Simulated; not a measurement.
`Cc1csc(-c2sc(-c3sc(-c4sc(-c5sc(-c6sc(-c7sc(-c8sc(-c9sc(-c%10sccc%10C)cc9C)cc8C)cc7C)cc6C)cc5C)cc4C)cc3C)cc2C)c1`. The state is a singlet with charge 0. Geometry PBE-D4/def2-SVP; atoms count from 1.

Cartesian coordinates in Å:
```
C -15.008 -5.898 -7.778
C -13.851 -5.567 -6.876
C -13.935 -5.459 -5.497
S -12.413 -5.073 -4.769
C -11.611 -5.020 -6.331
C -10.201 -4.706 -6.414
S -9.458 -3.739 -5.157
C -7.873 -3.845 -5.902
C -6.705 -3.216 -5.340
S -5.224 -3.224 -6.280
C -4.333 -2.364 -5.036
C -2.943 -2.017 -5.173
S -2.150 -1.188 -3.843
C -0.620 -1.118 -4.694
C 0.532 -0.517 -4.069
S 0.614 -0.412 -2.320
C 2.172 0.390 -2.364
C 2.836 0.758 -1.138
S 2.436 -0.087 0.344
C 3.549 0.883 1.292
C 3.737 0.696 2.707
S 4.942 1.672 3.529
C 4.598 0.934 5.081
C 5.310 1.359 6.260
S 6.058 2.946 6.295
C 6.682 2.701 7.915
C 7.442 3.740 8.566
S 7.256 5.401 8.038
C 8.437 5.985 9.195
C 8.798 7.380 9.301
S 9.964 7.855 10.526
C 9.877 9.516 10.060
C 8.995 9.701 9.015
C 8.368 8.497 8.567
C 7.370 8.457 7.445
C 8.918 4.914 9.950
C 8.375 3.647 9.613
C 8.784 2.368 10.283
C 6.314 1.436 8.377
C 5.545 0.668 7.460
C 5.066 -0.725 7.753
C 3.605 -0.037 4.933
C 3.111 -0.184 3.609
C 2.035 -1.165 3.240
C 4.195 1.800 0.456
C 3.810 1.746 -0.907
C 4.363 2.664 -1.958
C 2.580 0.558 -3.689
C 1.672 0.055 -4.659
C 1.911 0.151 -6.139
C -0.753 -1.702 -5.956
C -2.047 -2.212 -6.240
C -2.393 -2.890 -7.536
C -5.182 -2.095 -3.959
C -6.512 -2.561 -4.110
C -7.576 -2.364 -3.068
C -7.963 -4.589 -7.082
C -9.259 -5.081 -7.385
C -9.563 -5.931 -8.586
C -12.522 -5.313 -7.343
H -15.947 -6.024 -7.206
H -14.825 -6.838 -8.341
H -15.174 -5.098 -8.531
H -14.823 -5.593 -4.866
H 10.483 10.264 10.585
H 8.790 10.683 8.567
H 6.383 8.074 7.780
H 7.702 7.795 6.617
H 7.213 9.469 7.025
H 9.675 5.045 10.737
H 9.738 2.498 10.831
H 8.915 1.547 9.549
H 8.026 2.026 11.021
H 6.570 1.071 9.379
H 5.186 -1.390 6.874
H 3.990 -0.744 8.030
H 5.629 -1.165 8.599
H 3.203 -0.611 5.776
H 1.682 -1.714 4.135
H 1.157 -0.664 2.781
H 2.394 -1.916 2.504
H 4.936 2.518 0.837
H 4.846 3.546 -1.495
H 3.568 3.024 -2.643
H 5.130 2.160 -2.585
H 3.541 1.012 -3.963
H 2.683 0.913 -6.364
H 0.985 0.425 -6.684
H 2.266 -0.812 -6.565
H 0.085 -1.802 -6.657
H -1.519 -2.906 -8.214
H -3.223 -2.375 -8.064
H -2.719 -3.940 -7.379
H -4.840 -1.559 -3.062
H -7.154 -1.893 -2.160
H -8.397 -1.713 -3.435
H -8.043 -3.326 -2.768
H -7.086 -4.795 -7.714
H -8.639 -6.395 -8.984
H -10.281 -6.739 -8.339
H -10.013 -5.336 -9.410
H -12.253 -5.305 -8.407
```

Single mean-field runs in def2-SVP are fitted with def2-universal-jkfit.

**Question.** Estimate the Mulliken populations of the heavy atoms from the PBE0/def2-SVP orbitals of the program.

**Answer.** 
| atom | charge (e) |
| --- | --- |
| C1 | 0.01 |
| C2 | -0.11 |
| C3 | -0.13 |
| S4 | 0.11 |
| C5 | -0.14 |
| C6 | -0.10 |
| S7 | 0.11 |
| C8 | -0.10 |
| C9 | -0.07 |
| S10 | 0.09 |
| C11 | -0.08 |
| C12 | -0.08 |
| S13 | 0.12 |
| C14 | -0.10 |
| C15 | -0.11 |
| S16 | 0.13 |
| C17 | -0.10 |
| C18 | -0.10 |
| S19 | 0.11 |
| C20 | -0.09 |
| C21 | -0.08 |
| S22 | 0.12 |
| C23 | -0.10 |
| C24 | -0.10 |
| S25 | 0.13 |
| C26 | -0.10 |
| C27 | -0.10 |
| S28 | 0.11 |
| C29 | -0.09 |
| C30 | -0.11 |
| S31 | 0.10 |
| C32 | -0.10 |
| C33 | -0.02 |
| C34 | -0.12 |
| C35 | 0.01 |
| C36 | -0.05 |
| C37 | -0.09 |
| C38 | 0.01 |
| C39 | -0.03 |
| C40 | -0.10 |
| C41 | 0.01 |
| C42 | -0.03 |
| C43 | -0.13 |
| C44 | 0.01 |
| C45 | -0.05 |
| C46 | -0.08 |
| C47 | 0.01 |
| C48 | -0.03 |
| C49 | -0.10 |
| C50 | 0.01 |
| C51 | -0.03 |
| C52 | -0.13 |
| C53 | 0.01 |
| C54 | -0.05 |
| C55 | -0.11 |
| C56 | 0.01 |
| C57 | -0.05 |
| C58 | -0.09 |
| C59 | 0.01 |
| C60 | 0.00 |
Mulliken values depend strongly on the basis.

**Question.** And the Mayer bond orders between heavy atoms (over 0.3, the first 40 of 69)?

**Answer.** C1–C2 1.07 (1.50 Å); C2–C3 1.57 (1.39 Å); C2–C60 1.26 (1.43 Å); C3–S4 1.14 (1.73 Å); S4–C5 1.14 (1.76 Å); C5–C6 1.13 (1.45 Å); C5–C60 1.50 (1.39 Å); C6–S7 1.11 (1.75 Å); C6–C58 1.50 (1.40 Å); S7–C8 1.11 (1.75 Å); C8–C9 1.18 (1.44 Å); C8–C57 1.45 (1.40 Å); C9–S10 1.11 (1.75 Å); C9–C55 1.46 (1.41 Å); S10–C11 1.11 (1.75 Å); C11–C12 1.19 (1.44 Å); C11–C54 1.45 (1.40 Å); C12–S13 1.11 (1.76 Å); C12–C52 1.47 (1.41 Å); S13–C14 1.12 (1.75 Å); C14–C15 1.15 (1.44 Å); C14–C51 1.47 (1.40 Å); C15–S16 1.11 (1.75 Å); C15–C49 1.49 (1.41 Å); S16–C17 1.12 (1.75 Å); C17–C18 1.15 (1.44 Å); C17–C48 1.46 (1.40 Å); C18–S19 1.11 (1.75 Å); C18–C46 1.49 (1.41 Å); S19–C20 1.11 (1.75 Å); C20–C21 1.19 (1.44 Å); C20–C45 1.45 (1.40 Å); C21–S22 1.11 (1.76 Å); C21–C43 1.47 (1.41 Å); S22–C23 1.12 (1.75 Å); C23–C24 1.15 (1.44 Å); C23–C42 1.47 (1.40 Å); C24–S25 1.11 (1.75 Å); C24–C40 1.50 (1.41 Å); S25–C26 1.12 (1.75 Å).
